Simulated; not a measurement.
Reaction (ligand exchange at a B–C bond): `BCC(F)Br` + `CC(N)O` → `BNC(C)O` + `CC(F)Br`

Isolated molecules relaxed with PBE0-D4/def2-TZVP; ΔE leaves out vibrations. CCSD(T)/CBS is the MP2 limit (def2-TZVPP, def2-QZVPP) plus CCSD(T) − MP2 in def2-TZVPP, frozen cores. Functionals use def2-TZVPP. For Br outer-core shells are correlated without core-valence functions, which leaves a few kJ/mol of doubt a bond. Scalar relativity is left out up to krypton. Each species was taken in one conformer, which may not be the lowest.

Q: Is it downhill or uphill in electronic energy at CCSD(T)/CBS, and by how much? (An estimate is asked.)

A: the program gave: Downhill: ΔE = -152.9 kJ/mol.

Q: What do these levels give: PBE-D4, PBE, r2SCAN, CCSD(T)/def2-TZVPP, MP2/def2-QZVPP, HF/CBS(def2)? (Best estimate.)

A: the program gave: PBE-D4 -156.1, PBE -155.9, r2SCAN -155.0, CCSD(T)/def2-TZVPP -154.8, MP2/def2-QZVPP -154.8, HF/CBS(def2) -148.3 kJ/mol.

Largest T1 diagnostic among the species: 0.012.

In def2-TZVPP, CCSD(T) changes the Hartree–Fock value by −6.5 kJ/mol (the triples alone add −1.9 kJ/mol) and MP2 changes it by −7.6 kJ/mol.

Wall times of runs on species here (8 to 13 atoms): PBE-D4/def2-TZVPP single point (4 runs), 2.1 to 2.9 s each; CCSD(T)/def2-TZVPP single point (4 runs), 2.2 to 3.4 min each. They ran on 2 to 4 threads of Arm Neoverse V2 (where recorded). Some hosts were shared, so the times are rough. The program was a development build.
